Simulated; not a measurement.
Reactions of `N[Si](O)(O)C=O`.

Computed with an electronic-structure code on PBE0-D4/def2-TZVP structures; ΔE is electronic, products minus reactants. CBS: MP2 limit from def2 TZ/QZ plus the TZ coupled-cluster correction, frozen cores. This one scheme is used for every species, atoms too. DFT in def2-TZVPP. No spin–orbit coupling; open shells (•) take unrestricted orbitals. Spin–orbit coupling would lower the free atoms: a little for C, O, Si. def2 core potentials past Kr. For Te outer-core shells are correlated without core-valence functions, so the limit isn't a true one: a few kJ/mol of doubt a bond, and 10 to 20 or more in all where bonds break to atoms. One conformer a species, not always the lowest.

```tsv
reaction	ωB97M-V (kJ/mol)	CCSD(T)/CBS(def2) (kJ/mol)
`N[Si](O)(O)C=O` → `NC=O` + `O[Si]O`	140	156
`N[Si](O)(O)C=O` → C• + 5 H• + N• + 3 O• + Si•	4477	4473
`N[Si](O)(O)C=O` + `N#CO` → `N#COC=O` + `N[SiH](O)O`	-10	-9
`N[Si](O)(O)C=O` + H₂ → `O=C[SiH](O)O` + NH₃	56	54
`N[Si](O)(O)C=O` + CH₃OH → `CO[Si](N)(O)O` + `C=O`	-129	-130
`N[Si](O)(O)C=O` + NH₃ → `N[Si](N)(O)O` + `C=O`	-80	-80
`N[Si](O)(O)C=O` + H–F → `N[Si](O)(O)F` + `C=O`	-174	-172
`N[Si](O)(O)C=O` + H₂ → `N[SiH](O)O` + `C=O`	-25	-28
`N[Si](O)(O)C=O` → `O=CO` + `N[Si]O`	192	207
`N[Si](O)(O)C=O` + H₂Te → `N[Si](O)(O)[TeH]` + `C=O`	-69	-77
```

Largest T1 diagnostic: 0.017, for `N#COC=O`.

Wall-clock times of runs on species here (2 to 13 atoms): PBE0-D4/def2-TZVPP single point (19 runs), 0.05 to 4.3 s each on 2 to 4 threads, plus one NVIDIA H100 GPU for one of the runs; PBE0-D4/def2-TZVP vibrational analysis (18 runs), 0.15 s to 3.9 min each on 2 to 4 threads. They ran on various AMD EPYC, Arm Neoverse and Intel Xeon processors (where recorded). Some hosts and some GPUs were shared, and the program was a development build.
